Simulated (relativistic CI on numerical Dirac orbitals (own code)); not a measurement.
**Pa3+: M4,5 absorption edge**

Computed with this model: Dirac-Coulomb-Breit CI, separate exchange-only KLI orbitals for each configuration, a model potential for QED, valence Slater integrals scaled by 0.8, multiplet model of core-to-valence dipole absorption; configurations [Rn] 5f2 → [Ar] 3d9 4s2 4p6 4d10 4f14 5s2 5p6 5d10 5f3 6s2 6p6; 10 K; Lorentzian 3 eV and Gaussian 0.5 eV FWHM. Energies are those of the free ion, without screening or charge transfer. The branching ratio is the share of the lower-energy edge in the whole absorption, uncertain by about 0.02 where the edges overlap. S is read from ⟨S²⟩ = S(S + 1).

Computed curve for free ion, scaled to 100 at the maximum (points under 2 are left out and the grid is thinned):

```csv
Energy (eV),Intensity
3431.5,2.0
3432.5,2.4
3433.5,2.9
3434.5,3.7
3435.5,4.7
3436.5,6.3
3437.5,8.9
3438.5,13.4
3439.5,21.7
3440.5,36.6
3441.0,47.4
3442.0,76.8
3443.0,100.0
3444.0,79.2
3445.0,44.4
3446.0,24.6
3447.0,14.9
3448.0,9.8
3449.0,6.9
3450.0,5.2
3451.0,4.0
3452.0,3.2
3453.0,2.6
3454.0,2.1
3601.5,2.4
3602.5,3.2
3603.5,4.6
3604.5,7.1
3605.5,12.1
3606.5,22.0
3607.0,28.6
3608.0,37.6
3609.0,35.9
3610.0,27.1
3611.0,17.5
3612.0,10.5
3613.0,6.5
3614.0,4.4
3615.0,3.1
3616.0,2.3
```

The ground state has S = 0.94, and the centroid lies at 3493.77 eV.
